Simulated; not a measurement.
All-electron atom: the dubnium ion Db11+ in [Hg] 5f(5/2: 6, 7/2: 5) 6p(1/2: 2, 3/2: 1) (not the ground configuration). Calculated with a radial shooting solver on a logarithmic mesh with Libxc functionals: Dirac Kohn-Sham, BLYP, spin-unpolarised, spherical densities, finite nucleus; Fermi nuclear charge, rms radius 5.96 fm (estimated from 0.836 A^(1/3) + 0.57 fm).

Radial electron density D(r) = 4 pi r^2 rho(r):

```
   r/bohr * D(r) (the largest magnitude, 210, reaches the edge; | marks zero)
0.0006368 |       *
0.0008493 |          *
 0.001124 |              *
 0.001499 |                   *
 0.001999 |                         *
 0.002666 |                               *
 0.003528 |                                      *
 0.004705 |                                           *
 0.006275 |                                              *
  0.00837 |                                             *
  0.01116 |                                         *
  0.01477 |                                       *
   0.0197 |                                          *
  0.02628 |                                                  *
  0.03505 |                                                      *
  0.04637 |                                                 *
  0.06185 |                                            *
  0.08249 |                                                   *
     0.11 |                                                    *
   0.1467 |                                       *
   0.1942 |                                      *
    0.259 |                                        *
   0.3454 |                       *
   0.4606 |               *
   0.6095 |              *
   0.8129 |         *
    1.084 |    *
    1.446 |*
    1.929 *
    2.552 *
    3.404 *
```

D(r) has 5 maxima, at r = 0.00664, 0.0342, 0.0976, 0.235, 0.524 bohr, and minima at 0.0149, 0.0604, 0.171, 0.487 bohr, inside which lie 2.17, 10.69, 30.41, 64.42 electrons.

Cost: the calculation behind this took 0.25 s on one thread (processor not recorded).
